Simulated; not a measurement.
Results of a calculation; reference values are marked as such.
Q: All-electron atom: At in [Hg] 6p5. Code: a radial shooting solver on a logarithmic mesh with Libxc functionals. Model: Dirac Kohn-Sham, revPBE, spin-unpolarised, spherical densities, finite nucleus; open shells are shared between the two j in proportion to 2j + 1; Fermi nuclear charge, rms radius 5.5391 fm.

Spin-orbit splittings of the eigenvalues, e(l+1/2) - e(l-1/2), with zeta = 2 splitting/(2l+1) and mean radii in bohr:

shell  occ.  splitting (eV)  zeta (eV)  <r> j=l-1/2  <r> j=l+1/2
2p        6            2600       1733      0.05196      0.06126
3p        6               ?          ?       0.1559       0.1728
3d       10           123.2      49.30       0.1498       0.1548
4p        6           146.3      97.55       0.3632       0.3982
4d       10           27.29      10.92       0.4000       0.4110
4f       14           6.494      1.855       0.4149       0.4208
5p        6           29.76      19.84       0.8350       0.9206
5d       10           3.911      1.564        1.103        1.140
6p        5           2.957      1.971        2.374        2.755

Estimate the 3p splitting.

A: 586.0 eV (zeta = 390.7 eV).

The run behind this took 0.18 s of wall time on one thread (processor not recorded).
